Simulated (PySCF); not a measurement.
**Rn⁺: ionisation energy**

Rn⁺ [Xe] 4f14 5d10 6s2 6p5 (2P) → Rn²⁺ [Xe] 4f14 5d10 6s2 6p4 (3P), as a difference of total energies. All numbers are calculated (PySCF 2.14, a scalar-relativistic core potential, in aug-cc-pVDZ-PP with ECP60MDF (5s4p3d, 32 functions)). Correlated levels: valence: 5s2 5p6 5d10 frozen. The calculations carry no spin-orbit coupling.

```tsv
method	ionisation energy (eV)
UHF	18.879
LDA	20.193
PBE	19.855
PBE0	19.892
r2SCAN	19.851
CAM-B3LYP	20.027
r2SCAN0	19.892
revPBE	19.759
LC-wPBE	19.913
ROHF	18.907
MP2 (valence)	19.358
SCS-MP2 (valence)	19.341
```

Question: How much does correlation contribute at MP2 (valence)?

Answer: 19.358 − (18.879) = 0.479 eV, measured against UHF.

Spin-orbit coupling is strong in these open shells (close to jj coupling). The scalar numbers leave it out and a first-order estimate fails, so it can dominate the gap to the real levels.

Errors of the correlated levels include the incompleteness of this basis and the frozen core.

For comparison: 18.99 ± 0.06 eV (theoretical estimate listed by NIST; NIST Atomic Spectra Database, ionization energies).
